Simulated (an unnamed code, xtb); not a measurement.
**Isomers of C3H10B2FN in order of energy**

3 gas-phase structures of C3H10B2FN, from a drawn sample of its isomers (lower ones may exist). Each was relaxed with GFN2-xTB; where two conformers were screened, the lower at r2SCAN-D4/def2-SVP is listed:

A. `CC[C@H](BN)BF`, a singlet
B. `BN(CC)CBF`, a singlet
C. `CCCBNBF`, a singlet

Problem. Estimate their order in r2SCAN-D4/def2-SVP energy at these geometries, lowest first.

Solution. Calculated order at r2SCAN-D4/def2-SVP: C (0.0), A (20.6), B (44.7) kcal/mol.

Energies above the lowest of each column, in kcal/mol; the last columns are at PBE-D3(BJ)/def2-SVP geometries:

```csv
structure,GFN2-xTB,HF/STO-3G,r2SCAN-D4/def2-SVP,PBE-D3(BJ)/def2-SVP,CCSD(T)/def2-SVP + ΔMP2/def2-TZVPP
C,0.0,0.0,0.0,0.0,0.0
A,24.9,31.9,20.6,19.4,20.1
B,21.6,43.4,44.7,42.1,43.6
```

Every level run on C puts it lowest or level with the lowest. Flexible structures stand in one conformer each, not always the lowest. ΔMP2 is the change of the MP2 energy from the smaller to the larger basis.

Programs: unnamed code, xtb 6.7.1.

Wall times with 17 atoms in the input: unnamed code (15 runs), 0.18 to 40 s each. They ran on 4 threads of Arm Neoverse V1. Each time covers all that its run computed. The hosts were shared with other jobs. The unnamed code was a development build.
